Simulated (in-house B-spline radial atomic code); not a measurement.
Cn⁺. Computed with a B-spline radial atomic code. Model: all-electron spherical atom, spin shells full or empty, radial basis limit, no spin-orbit coupling, Breit or QED, empty-state partial waves extrapolated as (l+1/2)^-4, RPA, G0W0 and static COHSEX of the highest shell as one setting changes (uncorrelated shells keep exact exchange).

Configuration taken from the isoelectronic series.

Without the two-electron picture change, core correlation of heavy ions comes too large.

Given: element Cn; charge 1; filled core Rn; hamiltonian one-electron scalar X2C; mean-field start HSE06; highest l of empty states 9; nuclear rms radius 6.0716 fm; highest mean-field shell 6d down.

Shell: 5f 7 7, 6d 5 5, 7s 1 0 (electrons up and down).

| lowest nl shells left uncorrelated | RPA correlation energy (hartree) | G0W0 level (eV) | G0W0 minus most complete (meV) | COHSEX level (eV) | linearised minus solved G0W0 (meV) |
| --- | --- | --- | --- | --- | --- |
| 0 | -10.782 | -22.742 | 0 | -26.087 | 770.9 |
| 1 | -10.33 | -22.742 | 0 | -26.087 | 770.9 |
| 2 | ? | ? | ? | ? | ? |
| 3 | -9.3605 | -22.741 | 0.6 | -26.088 | 770.9 |
| 4 | -9.1478 | -22.741 | 0.9 | -26.087 | 770.9 |
| 5 | -8.4799 | -22.741 | 1.4 | -26.087 | 770.9 |
| 6 | ? | ? | ? | ? | ? |
| 7 | -7.1497 | -22.739 | 3.2 | -26.081 | 770.9 |
| 8 | -6.5593 | -22.739 | 3.5 | -26.08 | 770.9 |
| 9 | -5.5059 | -22.745 | -3.4 | -26.095 | 770.8 |
| 10 | -3.9629 | -22.721 | 21.4 | -26.034 | 770.7 |
| 11 | -3.8114 | -22.721 | 21 | -26.037 | 770.6 |
| 12 | -3.3159 | -22.726 | 15.7 | -26.052 | 770.7 |
| 13 | -2.4278 | -22.753 | -10.8 | -26.096 | 774.3 |
| 14 | -2.2371 | -22.757 | -15.4 | -26.146 | 778.1 |
| 15 | -0.89395 | -22.594 | 148.5 | -25.68 | 797.2 |
| 16 | -0.56426 | -22.729 | 13.4 | -25.886 | 858.5 |
| 17 | -0.47981 | -22.769 | -26.9 | -25.746 | 880.6 |

Q: What follows for lowest nl shells left uncorrelated = 6?

A: RPA correlation energy -7.3423 hartree; G0W0 level -22.739 eV; G0W0 minus most complete 3.1 meV; COHSEX level -26.082 eV; linearised minus solved G0W0 770.9 meV.

Q: What follows for lowest nl shells left uncorrelated = 2?

A: RPA correlation energy -10.071 hartree; G0W0 level -22.742 eV; G0W0 minus most complete 0.2 meV; COHSEX level -26.086 eV; linearised minus solved G0W0 770.9 meV.

Timing: 18 timed runs behind this took 5.4 to 32 s of wall time each (median 17 s), on one thread of Arm Neoverse N1. The hosts were shared with other jobs.
